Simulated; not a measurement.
Reaction (ligand exchange at the Si–C bond): `[SiH3]C1BO1` + `[OH][Al]([OH])[F]` → `[OH][Al]([F])[O][SiH3]` + `B1CO1`

Calculated with an electronic-structure code (gas phase, PBE0-D4/def2-TZVP geometries, no zero-point term in ΔE). CCSD(T)/CBS is the MP2 limit (def2-TZVPP, def2-QZVPP) plus CCSD(T) − MP2 in def2-TZVPP, frozen cores. One conformer a species, not always the lowest.

| species | CCSD(T)/CBS(def2) energy (Eh) |
| --- | --- |
| `[SiH3]C1BO1` | -430.08021 |
| `[OH][Al]([OH])[F]` | -493.56273 |
| `[OH][Al]([F])[O][SiH3]` | -783.88360 |
| `B1CO1` | -139.80191 |

Q: Work out ΔE.

A: ΔE = (-783.88360) + (-139.80191) − (-430.08021) − (-493.56273) = -0.04257 Eh = -26.7 kcal/mol.

Largest T1 diagnostic among the species: 0.016.

From PBE to PBE0 (25 % exact exchange), in def2-TZVPP and without D4, ΔE moves by −2.1 kcal/mol. Leaving LDA and LC-ωPBE aside and taking each functional with its dispersion term where it has one, the values, not all of them listed here, spread over 7.6 kcal/mol, from BHLYP-D4 to revPBE-D4. In def2-TZVPP, CCSD(T) changes the Hartree–Fock value by +6.2 kcal/mol (the triples alone add +1.0 kcal/mol) and MP2 changes it by +6.1 kcal/mol.

Wall times of runs on species here (6 to 9 atoms): revPBE-D4/def2-TZVPP single point (4 runs), 0.95 to 2.6 s each; PBE0-D4/def2-TZVP vibrational analysis (4 runs), 29 s to 2.2 min each. They ran on 2 to 4 threads of Arm Neoverse V1 or Arm Neoverse V2 (where recorded). Some hosts were shared, so the times are rough. The program was a development build.
